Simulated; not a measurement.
Input (PBE0/def2-TZVP):

Input:
```yaml
crystal:
  periodic: [false, false, false]
  atoms:
    - {symbol: W, position_ang: [-0.00000000, -0.00000000, -0.41228365]}
    - {symbol: O, position_ang: [0.00000000, 0.00000000, 2.67972583]}
    - {symbol: C, position_ang: [0.00000000, 0.00000000, 1.51186396]}
basis:
  gaussian:
    orbitals: def2-TZVP
hamiltonian:
  xc: {name: PBE0}
magnetization: {spin_polarized: true, initial_magnetization: 4}
relax: {f_tol: 0.003, max_steps: 100}
```

Output:

```
Functional definition: PBE0
integrals: 0.03 GiB planned
731 factors; their error is unknown
mean field: 0.35 GiB planned
mean field evaluation 1: about -4895.4947 eV, gradient 4.1e1 eV
mean field evaluation 2: about -4730.7659 eV, gradient 1.8e2 eV
mean field evaluation 4: about -4902.3170 eV, gradient 1.8e1 eV
mean field evaluation 8: about -4903.5484 eV, gradient 3.3e-1 eV
mean field evaluation 16: about -4903.5777 eV, gradient 2.0e-3 eV
mean field evaluation 32: about -4903.1111 eV, gradient 5.4e0 eV
mean field -4903.57771712 eV, -180.2031573399 hartree, gradient 8.4e-6 eV, S^2 6.104051; 2 other end points of the search recorded, 0 dependent functions left out
the calculation of the forces begins
reference -4903.57774511 eV, -180.2031583683 hartree; 16, 12 occupied and 86, 90 virtual orbitals, 731 factors
relax step   1: F+E_penalty+E_count = -4903.57771712 eV  Δ(F+E_penalty+E_count) = +0.000e0 eV  max|allowed force component| = 3.185e-1 eV/Å  Δτ_max = 0.0000 Å  (73 SCF iters, accepted)
these checks for a lower state are left out or cut short: starts, cluster_reference, orbital_swaps, neighbouring_geometries, increment
integrals: 0.03 GiB planned
731 factors; their error is unknown
mean field: 0.35 GiB planned
mean field -4903.58006217 eV, -180.2032435186 hartree, gradient 2.5e-5 eV, S^2 6.098499; 0 other end points of the search recorded, 0 dependent functions left out
the calculation of the forces begins
reference -4903.58009016 eV, -180.2032445476 hartree; 16, 12 occupied and 86, 90 virtual orbitals, 731 factors
relax step   2: F+E_penalty+E_count = -4903.58006217 eV  Δ(F+E_penalty+E_count) = -2.345e-3 eV  max|allowed force component| = 6.601e-2 eV/Å  Δτ_max = 0.0085 Å  (50 SCF iters, accepted)
these checks for a lower state are left out or cut short: starts, cluster_reference, orbital_swaps, neighbouring_geometries, increment
integrals: 0.03 GiB planned
731 factors; their error is unknown
mean field: 0.35 GiB planned
mean field -4903.58009600 eV, -180.2032447620 hartree, gradient 1.4e-5 eV, S^2 6.097998; 0 other end points of the search recorded, 0 dependent functions left out
the calculation of the forces begins
reference -4903.58012400 eV, -180.2032457910 hartree; 16, 12 occupied and 86, 90 virtual orbitals, 731 factors
relax step   3: F+E_penalty+E_count = -4903.58009600 eV  Δ(F+E_penalty+E_count) = -3.383e-5 eV  max|allowed force component| = 1.794e-2 eV/Å  Δτ_max = 0.0009 Å  (49 SCF iters, accepted)
these checks for a lower state are left out or cut short: starts, cluster_reference, orbital_swaps, neighbouring_geometries, increment
integrals: 0.03 GiB planned
731 factors; their error is unknown
mean field: 0.35 GiB planned
mean field -4903.58009749 eV, -180.2032448170 hartree, gradient 2.7e-5 eV, S^2 6.097985; 0 other end points of the search recorded, 0 dependent functions left out
the calculation of the forces begins
reference -4903.58012550 eV, -180.2032458460 hartree; 16, 12 occupied and 86, 90 virtual orbitals, 731 factors
relax step   4: F+E_penalty+E_count = -4903.58009749 eV  Δ(F+E_penalty+E_count) = -1.496e-6 eV  max|allowed force component| = 9.355e-4 eV/Å  Δτ_max = 0.0001 Å  (34 SCF iters, accepted)
integrals: 0.03 GiB planned
731 factors; their error is unknown
mean field: 0.35 GiB planned
mean field evaluation 64: about -4901.2832 eV, gradient 2.2e1 eV
mean field evaluation 96: about -4903.5584 eV, gradient 9.6e-1 eV
mean field -4903.58009749 eV, -180.2032448170 hartree, gradient 2.7e-5 eV, S^2 6.097985; 4 other end points of the search recorded, 0 dependent functions left out
the calculation of the forces begins
reference -4903.58012550 eV, -180.2032458460 hartree; 16, 12 occupied and 86, 90 virtual orbitals, 731 factors
Total energy: -4903.58012550 eV, -180.2032458460 hartree
Atom 0 at    -0.000000     0.000000    -0.402860 Å, force     0.000000    -0.000000    -0.000169 eV/Å
Atom 1 at    -0.000000     0.000000     2.674031 Å, force    -0.000000    -0.000000     0.000936 eV/Å
Atom 2 at     0.000000    -0.000000     1.508135 Å, force     0.000000     0.000000    -0.000767 eV/Å
Dipole moment:    -0.000000     0.000000    -0.866275 e Å
```
